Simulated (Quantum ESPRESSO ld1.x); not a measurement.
Task: Coherent X-ray form factor from a spherical all-electron density. Calculated with ld1.x of Quantum ESPRESSO 7.5: scalar-relativistic Kohn-Sham, LDA (Slater exchange, Perdew-Zunger correlation), spin-polarised, spherical densities, point nucleus.

sin(theta)/lambda (1/angstrom)  f0 (electrons)
0.05                                    65.857
0.1                                     65.430
0.15                                    64.731
0.2                                     63.776
0.25                                    62.588
0.3                                     61.194
0.4                                     57.910
0.5                                     54.180
0.6                                     50.248
0.8                                     42.548
1                                       35.792
1.25                                    29.033
1.5                                     23.945
2                                       17.534

The species is in the configuration that NIST lists as its ground one. Which atom or ion scatters so?

Result: The uranium ion U26+, [Kr] 4d10 4f14 5s2 5p4. Extrapolating in s^2 from the first two rows gives f0(0) = 66.0, near the electron count 66; among species with that count, the fall with angle is slower the higher Z, and the table is that of Z = 92.

Time and hardware: the run behind this took 0.8 s of wall time on one thread (processor not recorded).
